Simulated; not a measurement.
Polarisabilities and homonuclear dispersion coefficients (atomic units). Code: a radial shooting solver on a logarithmic mesh with Libxc functionals. Model: scalar-relativistic Kohn-Sham, LB94 model potential, spin-polarised, spherical densities, finite nucleus; open shells are filled with parallel spins first; Fermi nuclear charge, rms radius of each element as measured or else 0.836 A^(1/3) + 0.57 fm. Response by self-consistent Sternheimer equations with the Hartree and adiabatic LDA kernel, the relativistic mass of each level held fixed and spin-orbit coupling left out. For heavy and open-shell atoms this level of theory can miss by tens of per cent. "Uncoupled" leaves out the induced potential. Quadrupole and octupole values are given only where no p, d or f shell is open.

species  configuration  alpha1 (bohr^3)  alpha1, uncoupled  alpha2 (bohr^5)  alpha3 (bohr^7)     C6     C8  recommended alpha1
Cr        [Ar] 3d5 4s1            50.72              75.24                -                -  366.6      -           83 +/- 12
Cr+           [Ar] 3d5            10.28              12.74                -                -  37.98      -                   -
Cr2+          [Ar] 3d4            4.008              4.975                -                -  12.10      -                   -
Cr3+          [Ar] 3d3            2.115              2.761                -                -  5.410      -                   -
Cr4+          [Ar] 3d2            1.368              1.911                -                -  2.972      -                   -
Cr5+          [Ar] 3d1            1.016              1.523                -                -  1.866      -                   -
Cr6+              [Ar]           0.8285              1.327           0.7349            1.405  1.288  7.082                   -

Recommended values: Schwerdtfeger and Nagle, table of static dipole polarisabilities (2023 update), measured or computed.

Cost: 7 timed runs behind this took 0.81 to 1.2 s of wall time each (median 1 s), on one thread (processor not recorded).
